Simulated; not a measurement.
System: C2H2Cl2, charge 0, singlet. C2H2Cl2 (SMILES C(=C\Cl)/Cl).
B3LYP-D3(BJ)/def2-TZVP minimum from the program:
```xyz
6

Cl     2.1224     0.3583    -0.0131
C      0.5508    -0.3656     0.0034
C     -0.5508     0.3656    -0.0034
Cl    -2.1224    -0.3583     0.0131
H      0.5535    -1.4450     0.0193
H     -0.5535     1.4450    -0.0193
```

Total energies in cc-pV(D+d)Z, 24 correlated electrons, 12 frozen orbitals. Radicals and triplets start from unrestricted determinants; spin-orbit coupling is neglected. Correlated methods leave the cores frozen. No relativity. The restricted determinant of C2H2Cl2 (Cl/C=C/Cl, singlet) is unstable towards broken spin symmetry in at least one set run.

```csv
method,program,energy (Eh),minus CCSDT(Q) (mEh)
HF,unnamed code,-995.88430,603.99
MP2,unnamed code,-996.42520,63.10
CCSD,unnamed code,-996.46674,21.56
CCSD(T),unnamed code,-996.48586,2.44
CCSDT(Q),unnamed code,-996.48829,0.00
```

Rough core times of the program's runs on a shared machine: CCSD(T) under 20 s, CCSDT(Q) 5 min.
